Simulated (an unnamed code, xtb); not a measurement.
# Two isomers of C3H8FNSi2

Structure a: `F[SiH2]C1=CCN[SiH2]1`, a singlet. Structure b: `CC#C[SiH2]N[SiH2]F`, a singlet. Both are isolated molecules in the gas phase, relaxed with B3LYP/def2-SVP; each stands in its lowest conformer found.

Estimate which is lower in electronic energy at CCSD(T)/def2-SVP + ΔMP2/def2-TZVPP, and by roughly how much.

The CCSD(T)/def2-SVP + ΔMP2/def2-TZVPP calculation puts structure b lower, by 5.4 kcal/mol.

How the difference moves with the method:

```tsv
level	geometry	E(b) − E(a) (kcal/mol)	departure from the last row (kcal/mol)	job, with rough time for the two
B3LYP/def2-SVP	B3LYP/def2-SVP	−2.6	+2.8	optimisation, 62 s
HF/def2-SVP	B3LYP/def2-SVP	−5.8	−0.4	part of the CCSD(T) run
MP2/def2-SVP	B3LYP/def2-SVP	−4.1	+1.3	part of the CCSD(T) run
CCSD(T)/def2-SVP	B3LYP/def2-SVP	−2.1	+3.3	single point
CCSD(T)/def2-SVP + ΔMP2/def2-TZVPP	B3LYP/def2-SVP	−5.4		single point, 65 s
```

As drawn, b has 1 C≡C, 1 N–Si in place of 1 C–Si, 1 C=C, 1 C–N. Structure a has a 5-membered ring, b no ring.

The levels shown agree on the order. The largest departure from CCSD(T)/def2-SVP + ΔMP2/def2-TZVPP is that of CCSD(T)/def2-SVP, 3.3 kcal/mol. A small imaginary or near-zero mode remains, so no thermal terms are given. Levels run at GFN2-xTB geometries aren't shown. The last row adds to CCSD(T) the change of the MP2 difference between the two basis sets, here −3.3 kcal/mol, a large step that makes the value less sure.

The correlated steps freeze 15 core orbitals. Programs: unnamed code, xtb 6.7.1; the last row on 4 threads of Arm Neoverse V2 on a shared host.

Wall times with 15 atoms in the input: unnamed code (10 runs), 0.16 to 46 s each. They ran on 4 threads of Arm Neoverse V2. The times give a sense of scale. The machines were shared, so the times are rough. The unnamed code was a development build.
